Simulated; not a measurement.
Ionisation ladder of actinium, from Ac XLVIII to Ac LXIX. Each ion is in the ground configuration listed by NIST, and IE = E(next ion) - E(this ion). All-electron calculation, scalar-relativistic Kohn-Sham, SCAN, spin-polarised, spherical densities, finite nucleus; open shells are filled with parallel spins first (spin-orbit coupling, left out, can overturn this in heavy ions); meta-GGA in the generalised Kohn-Sham scheme; Fermi nuclear charge, rms radius 5.6697 fm. Program: a radial shooting solver on a logarithmic mesh with Libxc functionals.

species	configuration	E (hartree)	IE, Delta-SCF (eV)	<r> HOMO (bohr)	IE, NIST (eV)	kind	error (eV)
Ac XLVIII	[Kr] 4d6	-24188.2158	2585.3	0.327	2572	theory	+13.3
Ac XLIX	[Kr] 4d5	-24093.2076	2675.9	0.325	2639	theory	+36.9
Ac L	[Kr] 4d4	-23994.8692	2744.9	0.323	2762	theory	-17.1
Ac LI	[Kr] 4d3	-23893.9951	2814.3	0.321	2833	theory	-18.7
Ac LII	[Kr] 4d2	-23790.5732	2883.7	0.319	2908	theory	-24.3
Ac LIII	[Kr] 4d1	-23684.5996	2953.3	0.317	2980	theory	-26.7
Ac LIV	[Kr]	-23576.0674	3339.8	0.319	3264	theory	+75.8
Ac LV	[Ar] 3d10 4s2 4p5	-23453.3314	3407.5	0.318	3334	theory	+73.5
Ac LVI	[Ar] 3d10 4s2 4p4	-23328.1096	3473.5	0.316	3409	theory	+64.5
Ac LVII	[Ar] 3d10 4s2 4p3	-23200.4613	3566.8	0.315	3479	theory	+87.8
Ac LVIII	[Ar] 3d10 4s2 4p2	-23069.3846	3635.9	0.313	3811	theory	-175.1
Ac LIX	[Ar] 3d10 4s2 4p1	-22935.7685	3703.3	0.312	3893	theory	-189.7
Ac LX	[Ar] 3d10 4s2	-22799.6759	4108.1	0.300	4093	theory	+15.1
Ac LXI	[Ar] 3d10 4s1	-22648.7074	4188.7	0.299	4175	semi-emp.	+13.7
Ac LXII	[Ar] 3d10	-22494.7737	6843.7	0.139	6767	theory	+76.7
Ac LXIII	[Ar] 3d9	-22243.2715	7003.8	0.139	6923	theory	+80.8
Ac LXIV	[Ar] 3d8	-21985.8856	7164.3	0.138	7088	theory	+76.3
Ac LXV	[Ar] 3d7	-21722.6040	7324.8	0.137	7265	theory	+59.8
Ac LXVI	[Ar] 3d6	-21453.4221	7485.3	0.136	7430	theory	+55.3
Ac LXVII	[Ar] 3d5	-21178.3434	7708.5	0.135	7600	theory	+108.5
Ac LXVIII	[Ar] 3d4	-20895.0622	7876.7	0.134	7950	theory	-73.3
Ac LXIX	[Ar] 3d3	-20605.5977	8045.2	0.133	8120	theory	-74.8

Reference values: NIST Atomic Spectra Database (exp. = measured, semi-emp. = semi-empirical, theory = theoretical value adopted there). The ionisation energy per charge of the ion left behind rises most, in proportion, at Ac LXII ([Ar] 3d10), from 68.668 to 110.38 eV. Open shells are spherical and high-spin; term and fine-structure splittings are not resolved. Spin-orbit splitting is averaged out at the scalar-relativistic level.

Cost: 23 timed runs behind this needed 0.11 to 1.4 s of wall time each (median 0.16 s), on one thread (processor not recorded).
